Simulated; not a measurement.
Gas-phase electronic energies from the program, PBE0-D4/def2-TZVP geometries. CCSD(T)/CBS is the MP2 limit (def2-TZVPP, def2-QZVPP) plus CCSD(T) − MP2 in def2-TZVPP, frozen cores. This one scheme is used for every species. DFT in def2-TZVPP. B3LYP here is the variant with VWN-RPA as its local correlation; programs differ in this. One conformer a species, not always the lowest.

Consider the formal exchange of groups at the Si–N bond: `C[SiH](N)[AlH2]` + CH₄ → `C[SiH](C)[AlH2]` + NH₃.

```tsv
level	ΔE (kJ/mol)	difference from CCSD(T)/CBS
PBE-D4	44.5	-4.4
r2SCAN-D4	49.3	0.4
ωB97M-V	50.0	1.1
B2PLYP	53.2	4.3
r2SCAN	49.6	0.7
PBE0	46.4	-2.5
B3LYP	53.7	4.8
MP2/def2-TZVPP	50.3	1.4
SCS-MP2/def2-TZVPP	52.1	3.2
CCSD/CBS(def2)	50.1	1.2
CCSD(T)/CBS	48.9	0
```

Largest T1 diagnostic among the species: 0.011.

In def2-TZVPP, CCSD(T) changes the Hartree–Fock value by −11.0 kJ/mol (the triples alone add −1.2 kJ/mol) and MP2 changes it by −9.0 kJ/mol.

CCSD(T)/CBS has its own doubt, a few kJ/mol and more with outer-core shells, so smaller differences from it don't rank the levels.

Wall times of runs on species here (4 to 13 atoms): B97M-V/def2-TZVPP single point (3 runs), 1 to 8.5 s each; CCSD(T)/def2-TZVPP single point (4 runs), 0.55 s to 1.9 min each. They ran on 2 to 4 threads of AMD EPYC 7R13 or Arm Neoverse V1 (where recorded). Some hosts were shared with other jobs. The program was a development build.
